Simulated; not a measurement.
Results of a calculation; reference values are marked as such.
Md3+, 98 electrons, occupied as [Hg] 5f(up 6.5, down 6.5) 6p(up 2.5, down 2.5) (fractional occupations, a model configuration). Level of theory: scalar-relativistic Kohn-Sham, r2SCAN, spin-polarised, spherical densities, finite nucleus; meta-GGA in the generalised Kohn-Sham scheme; Fermi nuclear charge, rms radius 5.89 fm (estimated from 0.836 A^(1/3) + 0.57 fm) (a radial shooting solver on a logarithmic mesh with Libxc functionals).

Unscreened Slater integrals over Kohn-Sham orbitals (cm^-1). They are taken over the spin-up orbitals.

integral,value
"F0(5f,5f)",190990
"F2(5f,5f)",94281
"F4(5f,5f)",61455
"F6(5f,5f)",45098
"F0(5f,6p)",146990
"F2(5f,6p)",63179
"G2(5f,6p)",39724
"G4(5f,6p)",29502
"F0(5f,6s)",171550
"G3(5f,6s)",51850
"F0(5f,5d)",221240
"F2(5f,5d)",106230
"F4(5f,5d)",68975
"G1(5f,5d)",127960
"G3(5f,5d)",79237
"G5(5f,5d)",56632
"F0(6p,6p)",128790
"F2(6p,6p)",70613
"F0(6p,6s)",141440
"G1(6p,6s)",86290
"F0(6p,5d)",157700
"F2(6p,5d)",51019
"G1(6p,5d)",14180
"G3(6p,5d)",13649
"F0(6s,6s)",160900
"F0(6s,5d)",189840
"G2(6s,5d)",32172
"F0(5d,5d)",269990
"F2(5d,5d)",142690
"F4(5d,5d)",97408

Derived for the open shells (J is the average intra-shell exchange parameter used in DFT+U). 5f: F4/F2 = 0.652, F6/F2 = 0.478, J = (286 F2 + 195 F4 + 250 F6)/6435 = 7805 cm^-1. 6p: J = F2/5 = 14120 cm^-1.

The calculation behind this took 0.4 s (wall time) on one thread (processor not recorded).
